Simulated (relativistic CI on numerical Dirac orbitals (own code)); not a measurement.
Radial Dirac CI calculation of Dy¹⁶⁺.

Command:

```sh
python run_levels.py task.json out
```

Input:

```
atom Dy  Z=66  charge=16  electrons=50
nucleus A=164  rms_radius_fm=5221.8000
hamiltonian dirac-coulomb  breit=on  qed=on  c_scale=1
orbitals kli  potential=per-configuration
slater_scale 1
correlation none
mixing on
grid step=0.0125 r_max=11.8
scf mixing=0.4 start=green max_iterations=54 tolerance=2e-08 node_fill=0.05
configurations
  [Kr] 4d10 4f4
  [Kr] 4d10 4f3 5s
  [Kr] 4d10 4f2 5s2
end
```

Output:

```
SCF 1: [Kr] 4d10 4f4
 iter      energy (Ha)   residual   last orbital (Ha)
    1     -6345.565833   3.20e+00    -30.36881
    2     -6373.808590   1.55e+00    -22.44743
    3     -6381.161133   1.58e-01    -16.10562
    4     -6381.367021   1.41e-01    -16.65167
    5     -6381.409986   1.73e-02    -16.09266
    6     -6381.414150   1.45e-03    -16.14820
    7     -6381.414603   3.27e-04    -16.15380
    8     -6381.414531   7.45e-06    -16.15266
    9     -6381.414531   4.68e-06    -16.15267
   10     -6381.414532   1.26e-07    -16.15269
   11     -6381.414532   6.71e-09    -16.15269
SCF 2: [Kr] 4d10 4f3 5s
 iter      energy (Ha)   residual   last orbital (Ha)
    1     -6342.222270   3.03e+00    -10.39285
    2     -6366.305093   1.48e+00     -9.13495
    3     -6372.809681   1.40e-01     -8.08781
    4     -6372.962551   1.10e-01     -8.06428
    5     -6372.984387   1.57e-02     -7.98600
    6     -6372.987340   1.13e-03     -7.99059
    7     -6372.987610   1.94e-04     -7.99076
    8     -6372.987580   1.67e-06     -7.99065
    9     -6372.987580   3.07e-07     -7.99065
   10     -6372.987580   7.68e-08     -7.99065
   11     -6372.987580   1.16e-09     -7.99065
SCF 3: [Kr] 4d10 4f2 5s2
 iter      energy (Ha)   residual   last orbital (Ha)
    1     -6337.708290   2.82e+00    -10.39285
    2     -6358.046814   1.38e+00     -9.20561
    3     -6363.739216   1.21e-01     -8.20798
    4     -6363.844339   8.19e-02     -8.18855
    5     -6363.854492   1.12e-02     -8.12745
    6     -6363.855979   6.33e-04     -8.13114
    7     -6363.856089   4.88e-05     -8.13123
    8     -6363.856084   3.78e-07     -8.13120
    9     -6363.856084   1.14e-07     -8.13120
   10     -6363.856084   1.14e-08     -8.13120
orbital energies (Ha): 3d5/2 -67.6299  4s -14.0478  4p1/2 -18.1237  4p3/2 -18.0861  4d3/2 -20.6033  4d5/2 -20.4870  4f5/2 -16.2525  4f7/2 -16.1527
configuration averages (Ha): Dirac-Coulomb, Breit, QED
  4f4                          -6381.414532    1.796802    0.190936
  4f3 5s                       -6372.987580    1.794891    0.191895
  4f2 5s2                      -6363.856084    1.792888    0.192908
levels: no., configuration, term, J, E (cm-1), weight
   1 4f4                    5I   4                0.0  0.88
   2 4f4                    5I   5             9910.8  0.94
   3 4f4                    5I   6            19124.7  0.93
   4 4f4                    5I   7            27346.4  0.85
   5 4f4                    5I   8            34698.4  0.74
   6 4f4                    5F   2            36258.9  0.56
   7 4f4                    5F   1            37742.9  0.84
   8 4f4                    3G   4            41841.4  0.28
   9 4f4                    5F   3            43714.4  0.76
  10 4f4                    5S   2            47502.5  0.65
  11 4f4                    3K   6            48752.6  0.91
  12 4f4                    5G   2            49627.0  0.69
  13 4f4                    5G   3            51573.5  0.55
  14 4f4                    3L   7            52486.2  0.46
lowest total energy -6379.928371 Ha
end: converged
```

Against the reference input this run has: nuclear radius 5221.8 fm. The reference run ends at -12059.240202 Ha with Breit and QED terms. The iteration limit was 54 against 150. With a changed speed of light or nuclear radius the levels are not those of the real ion, and the QED model is not rescaled. This setting is bad on purpose; its numbers may not be properties of the ion.
